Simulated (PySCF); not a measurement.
Job file and geometry (Å, from GFN2-xTB) of an NMR shielding run on `InChI=1S/C6H9BGe/c1-3-4-5-7-6(2)8/h3,7H,1-2H2,8H3`, GIAO PBE0/pcSseg-1 NMR shielding, non-relativistic, gas phase (PySCF 2.14.0, density-fitted response routines); density fitting, a coarse starting grid and PySCF grid level 2 are the driver's defaults:

```
$ OMP_NUM_THREADS=1 python probes_run.py task.json out

{"job": {"kind": "nmr", "xc": "PBE0", "basis": "pcSseg-1"}, "charge": 0, "multiplicity": 1}
C      3.055659     1.670585     0.670270
C      3.055735     0.354442     0.472450
C      1.876469    -0.376356     0.236111
C      0.866197    -1.018794     0.027079
B     -0.411116    -1.754956    -0.231151
C     -1.726923    -0.927673    -0.282967
C     -2.920852    -1.508450    -0.435302
Ge    -1.655786     1.027649    -0.106159
H      3.966565     2.216155     0.849606
H      2.138301     2.236754     0.658991
H      3.977340    -0.216155     0.484363
H     -0.415492    -2.916892    -0.391090
H     -3.841892    -0.939315    -0.466057
H     -3.030216    -2.579572    -0.531514
H     -3.033613     1.608380    -0.253421
H     -1.127618     1.467715     1.225029
H     -0.779760     1.668513    -1.137779
```

Question: What does the program print?

Answer: 
```
coarse grid: 65928 points
cycle   1  E = -2334.8709388108  dE =  2.271e-01  |g| = 9.122e-01  |ddm| = 4.041e+00
cycle   2  E = -2334.8172192698  dE =  5.372e-02  |g| = 9.705e-01  |ddm| = 1.149e+00
cycle   3  E = -2334.9269029540  dE = -1.097e-01  |g| = 3.017e-01  |ddm| = 8.161e-01
cycle   4  E = -2334.9497104836  dE = -2.281e-02  |g| = 9.176e-02  |ddm| = 2.769e-01
cycle   5  E = -2334.9514631761  dE = -1.753e-03  |g| = 1.874e-02  |ddm| = 7.330e-02
cycle   6  E = -2334.9515401253  dE = -7.695e-05  |g| = 5.855e-03  |ddm| = 1.726e-02
cycle   7  E = -2334.9515476403  dE = -7.515e-06  |g| = 2.172e-03  |ddm| = 6.573e-03
final grid: 139848 points
cycle   8  E = -2334.9515306678  dE =  2.234e-06  |g| = 3.588e-03  |ddm| = 5.795e-03
cycle   9  E = -2334.9515227946  dE =  7.873e-06  |g| = 6.437e-03  |ddm| = 8.973e-03
cycle  10  E = -2334.9515342887  dE = -1.149e-05  |g| = 3.726e-04  |ddm| = 5.548e-03
cycle  11  E = -2334.9515343228  dE = -3.410e-08  |g| = 4.420e-05  |ddm| = 3.337e-04
cycle  12  E = -2334.9515343233  dE = -4.416e-10  |g| = 1.319e-05  |ddm| = 4.349e-05
converged SCF energy = -2334.9515343233

GIAO shielding tensors (ppm)
atom      isotropic    diamagn.    paramagn.     s11        s22        s33       span
  0 C       39.781     257.483    -217.703    -85.565     41.031    163.876    249.441
  1 C       61.002     263.151    -202.148    -51.124     71.227    162.905    214.029
  2 C       47.301     264.829    -217.528    -17.698     -2.689    162.291    179.989
  3 C       72.165     257.864    -185.699     -6.649      3.646    219.497    226.145
  4 B       46.873     197.212    -150.338      2.811     18.787    119.021    116.210
  5 C       27.361     263.421    -236.061    -82.021    -19.431    183.534    265.554
  6 C       18.891     250.512    -231.620   -101.391     14.913    143.152    244.543
  7 Ge    1550.686    2758.422   -1207.735   1415.805   1551.245   1685.009    269.204
  8 H       25.360      27.740      -2.381     22.578     25.277     28.223      5.645
  9 H       25.044      34.043      -8.999     22.274     24.259     28.598      6.324
 10 H       25.166      28.395      -3.229     22.450     25.740     27.307      4.858
 11 H       25.502      30.819      -5.317     23.783     25.637     27.086      3.303
 12 H       24.258      29.936      -5.678     19.967     22.931     29.875      9.908
 13 H       24.449      29.215      -4.766     21.018     24.061     28.267      7.248
 14 H       28.028      31.308      -3.280     21.674     23.035     39.375     17.701
 15 H       27.438      31.588      -4.149     21.145     23.338     37.831     16.685
 16 H       27.451      31.579      -4.128     21.097     23.440     37.815     16.718
```

Relativistic effects, spin–orbit coupling among them, are left out; they matter for Ge and for the light atoms bonded to it.

Size and cost of the density-fitted run: 205 basis functions, 41 s wall time on 1 thread of an Arm Neoverse V2, shared host; peak memory 0.9 GiB.
